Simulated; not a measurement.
Nb V, 37 electrons, occupied as [Kr] 4d1 (the NIST ground configuration). Calculated with a radial shooting solver on a logarithmic mesh with Libxc functionals: scalar-relativistic Kohn-Sham, Wu-Cohen GGA, spin-polarised, spherical densities, finite nucleus; open shells are filled with parallel spins first (spin-orbit coupling, left out, can overturn this in heavy ions); Fermi nuclear charge, rms radius 4.324 fm.

Normalised radial functions P(r) = r R(r), r in bohr:

```
   r/bohr * 4p up, o 4d up (the largest magnitude, 0.988, reaches the edge; | marks zero, & curves that meet)
 0.001227                             &
 0.001598                             &
 0.002097                             &
 0.002731                             &
 0.003556                             &
  0.00463                             &
 0.006078                             &
 0.007914                             o*
  0.01031                             o*
  0.01342                             o*
  0.01761                             o *
  0.02293                             o  *
  0.02986                             o   *
   0.0392                             o     *
  0.05104                             |o      *
  0.06646                             | o      *
  0.08654                             |  o     *
   0.1136                             |    o *
   0.1479                             |  *   o
   0.1926                         *   |         o
   0.2508                  *          |          o
   0.3292              *              |          o
   0.4286                   *         |      o
   0.5582                            o| *
   0.7268                   o         |               *
    0.954           o                 |                         *
    1.242      o                      |                          *
    1.617       o                     |                   *
    2.123             o               |         *
    2.765                    o        |  *
      3.6                         o   |*
    4.687                            o*
```

4p up: eigenvalue -79.186 eV, 2 radial nodes at r = 0.165, 0.542 bohr, <r> = 1.25 bohr, 90 % of the charge inside 1.84 bohr. 4d up: eigenvalue -43.856 eV, 1 radial node at r = 0.548 bohr, <r> = 1.60 bohr, 90 % of the charge inside 2.43 bohr.

Cost: the run behind this took 0.17 s of wall time on one thread (processor not recorded).
